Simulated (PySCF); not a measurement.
Identify the unknown among the candidates.

All candidates are C9H18Ge.

| technique | computed result |
| --- | --- |
| NMR, other nuclei | isotropic shieldings of nuclei other than C and H, by class: 1347 (1 Ge) ppm [GIAO B97-2/pcSseg-1] |
| Dipole | 0.40 D [B97-2/pcSseg-1] |
| Rotational structure | rotational constants A, B, C: 1.162, 0.842, 0.555 GHz [PBE0-D3(BJ)/def2-SVP] |
| 13C NMR | chemical shifts (computed TMS as zero) by class: 144.4 (1 C), 134.7 (1 C), 42.8 (1 C), 31.8 (1 C), 26.8 (1 C), 25.4 (1 C), 23.6 (1 C), 22.7 (1 C), -6.5 (1 C) ppm [GIAO B97-2/pcSseg-1] |
| 1H NMR | chemical shifts (computed TMS as zero) by class: 5.82 (1 H), 4.70 (1 H), 1.85 (3 H), 1.68 (1 H), 1.62 (1 H), 1.22 (1 H), 1.12 (1 H), 1.09 (3 H), 0.90 (3 H), 0.19 (3 H) ppm [GIAO B97-2/pcSseg-1] |

Electronic properties: PySCF, gas phase, density fitting. Levels stand in brackets. The structure is a single PBE0-D3(BJ)/def2-SVP conformer in the gas phase; no vibrational or solvent corrections. The calculation is non-relativistic and has no spin–orbit coupling, an omission that weighs most on germanium. Each NMR value is the plain mean over a class of atoms that symmetry, rotation or inversion makes alike.

Question: Which candidate is it?
A. `C/C=C(\C)[C@@H]1[GeH2][CH2]C[C@@H]1C`
B. `C/C=C(/C)[C@@H]1[GeH2][CH2]C[C@H]1C`
C. `C=[C](C)[Ge@@H]1[CH2]C[C@@H](CC)[CH2]1`
D. `C=C[CH2][Ge@@H]1[CH2]C[C@@]1(C)CC`
E. `CC1=C[C@@H](C(C)C)[Ge@@H]([CH3])[CH2]1`

Answer: E. It is `CC1=C[C@@H](C(C)C)[Ge@@H]([CH3])[CH2]1`. Numbering: `[CH3:1][C:2]1=[CH:3][C@@H:4]([CH:5]([CH3:6])[CH3:7])[Ge@@H:8]([CH3:9])[CH2:10]1`. 9 carbons fall into 9 classes; from least to most shielded: fully substituted alkene carbon [C2] (144.4 ppm), alkene CH carbon [C3] (134.7 ppm), ring sp3 carbon bound to germanium [C4] (42.8 ppm), sp3 CH carbon [C5] (31.8 ppm), methyl carbon [C6] (26.8 ppm), allylic carbon [C1] (25.4 ppm), methyl carbon [C7] (23.6 ppm), ring sp3 carbon bound to germanium [C10] (22.7 ppm), chain sp3 carbon bound to germanium [C9] (-6.5 ppm). Hydrogen classes from least to most shielded: 1 H on an alkene CH carbon, C3 (5.82 ppm), 1 H on a germanium bonded to 3 C and H, Ge8 (4.70 ppm), 3 H on an allylic carbon, C1 (1.85 ppm), 1 H on an sp3 carbon bound to germanium, C4 (1.68 ppm), 1 H on an sp3 carbon bound to germanium, C10 (1.62 ppm), 1 H on an sp3 CH carbon, C5 (1.22 ppm), 1 H on an sp3 carbon bound to germanium, C10 (1.12 ppm), 3 H on a methyl carbon, C7 (1.09 ppm, a mean of values up to 1.0 ppm apart in this geometry), 3 H on a methyl carbon, C6 (0.90 ppm), 3 H on an sp3 carbon bound to germanium, C9 (0.19 ppm). The other shieldings belong to: 1347 ppm, germanium bonded to 3 C and H [Ge8]. The optimised geometry has point group C1 and is an asymmetric top. NMR values of atoms bound to Ge lack the spin–orbit term that these neighbours bring.

The others, at the same levels:
- `C/C=C(/C)[C@@H]1[GeH2][CH2]C[C@H]1C` fails: its computed 13C shifts are 143.1 (1 C), 122.4 (1 C), 40.9 (1 C), 39.6 (1 C), 39.0 (1 C), 22.6 (1 C), 21.0 (1 C), 14.7 (1 C), 11.8 (1 C) ppm, 1H shifts are 5.34 (1 H), 4.24 (1 H), 4.05 (1 H), 1.93 (1 H), 1.82 (1 H), 1.70 (3 H), 1.64 (3 H), 1.50 (1 H), 1.13 (1 H), 0.94 (1 H), 0.92 (3 H), 0.88 (1 H) ppm and smallest rotational constant is 0.598 GHz (against 0.555 GHz).
- `C/C=C(\C)[C@@H]1[GeH2][CH2]C[C@@H]1C` fails: its computed 13C shifts are 145.5 (1 C), 127.5 (1 C), 43.3 (1 C), 42.0 (1 C), 34.1 (1 C), 25.7 (1 C), 19.9 (1 C), 15.7 (1 C), 9.8 (1 C) ppm, 1H shifts are 5.10 (1 H), 4.29 (1 H), 4.22 (1 H), 1.84 (1 H), 1.75 (3 H), 1.60 (3 H), 1.47 (1 H), 1.33 (1 H), 1.31 (1 H), 1.01 (1 H), 0.91 (3 H), 0.82 (1 H) ppm and rotational constant A is 1.211 GHz (against 1.162 GHz).
- `C=[C](C)[Ge@@H]1[CH2]C[C@@H](CC)[CH2]1` fails: its computed 13C shifts are 152.0 (1 C), 130.2 (1 C), 46.1 (1 C), 34.4 (1 C), 34.4 (1 C), 24.9 (1 C), 21.9 (1 C), 15.8 (1 C), 13.2 (1 C) ppm, 1H shifts are 5.83 (1 H), 5.61 (1 H), 4.42 (1 H), 2.15 (1 H), 1.94 (3 H), 1.69 (1 H), 1.15 (1 H), 1.12 (1 H), 1.04 (3 H), 1.01 (1 H), 0.92 (1 H), 0.74 (1 H), 0.46 (1 H), 0.38 (1 H) ppm and rotational constant A is 1.979 GHz (against 1.162 GHz).
- `C=C[CH2][Ge@@H]1[CH2]C[C@@]1(C)CC` fails: its computed 13C shifts are 140.5 (1 C), 117.1 (1 C), 46.0 (1 C), 40.0 (1 C), 36.9 (1 C), 25.0 (1 C), 22.1 (1 C), 15.1 (1 C), 14.3 (1 C) ppm, 1H shifts are 5.94 (1 H), 5.12 (1 H), 5.09 (1 H), 4.43 (1 H), 1.96 (1 H), 1.94 (1 H), 1.85 (1 H), 1.80 (1 H), 1.45 (1 H), 1.41 (1 H), 1.38 (1 H), 1.27 (3 H), 1.23 (1 H), 0.88 (3 H) ppm and rotational constant A is 1.243 GHz (against 1.162 GHz).

Each candidate is one conformer, not necessarily the lowest. The conformers computed, where there is a choice (atom-mapped SMILES and torsion angles):
- `[CH2:1]=[CH:2][CH2:3][Ge@@H:4]1[CH2:5][CH2:6][C@@:7]1([CH3:8])[CH2:9][CH3:10]`: C1–C2–C3–Ge4 101°, C2–C3–Ge4–C5 157°, C6–C7–C9–C10 169°

The conformers of `CC1=C[C@@H](C(C)C)[Ge@@H]([CH3])[CH2]1`, `C/C=C(/C)[C@@H]1[GeH2][CH2]C[C@H]1C`, `C/C=C(\C)[C@@H]1[GeH2][CH2]C[C@@H]1C` and `C=[C](C)[Ge@@H]1[CH2]C[C@@H](CC)[CH2]1` aren't listed.

Wall time of the runs with 28 atoms in the input: B97-2/pcSseg-1 NMR shielding (5 runs), 2.6 to 4.4 min each; PBE0-D3(BJ)/def2-SVP geometry optimisation (5 runs), 6.5 to 19 min each. They ran on one thread of AMD EPYC or Intel Xeon at 2.5 GHz (where recorded). Each time covers all that its run computed. Some hosts were shared with other jobs, which can slow a run.
